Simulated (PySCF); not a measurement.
Computed with PBE-D3(BJ)/def2-TZVP // BP86-D3(BJ)/def2-SVP (PySCF). All species are isolated molecules in the gas phase. One relaxed conformer stands for a flexible species; it need not be the lowest. 

Reference species: [Zr(Cl)2(CH3)2] (neutral, multiplicity 1).

- charge on the central atom (Mulliken) = 1.22 e
- HOMO–LUMO gap = 4.00 eV
- LUMO = -2.85 eV
- mean distance from the central atom to its bonded neighbours = 2.278 Å

After one change: the charge on the central atom (Mulliken) rises by 0.18 e; the HOMO–LUMO gap rises by 0.32 eV; the LUMO increases by 1.07 eV; the mean distance from the central atom to its bonded neighbours drops by 0.055 Å.

### Question
What was changed between the two runs? The new species is one of these.
A. [Zr(CH3)4]
B. [Zr(Cl)4]
C. [Zr(Cl)(CH3)3]

### Answer
A, [Zr(CH3)4]
